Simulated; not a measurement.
Al2(mu-NH2)2(H)4 (Al2H8N2), SMILES [NH2][AlH2].[NH2][AlH2] (of the two monomers; the molecule is their bridged dimer), neutral, multiplicity 1.

Geometry optimised at PBE0-D3(BJ)/def2-SVP. The isomer is the one that the SMILES or the coordinates give; other isomers of the formula were not compared.

Two levels are set side by side: PBE/def2-TZVPD and CAM-B3LYP/def2-TZVPD. Energy differences of separate SCF runs at the same geometry; the states with an electron removed or added have multiplicity 2 and 2. Differences are taken from unrounded values.

| quantity | CAM-B3LYP | PBE | PBE minus CAM-B3LYP |
|---|---|---|---|
| vertical ionisation energy (eV) | 10.30 | 9.30 | -1.00 |
| vertical singlet–triplet gap (eV) | 6.72 | 5.57 | -1.16 |
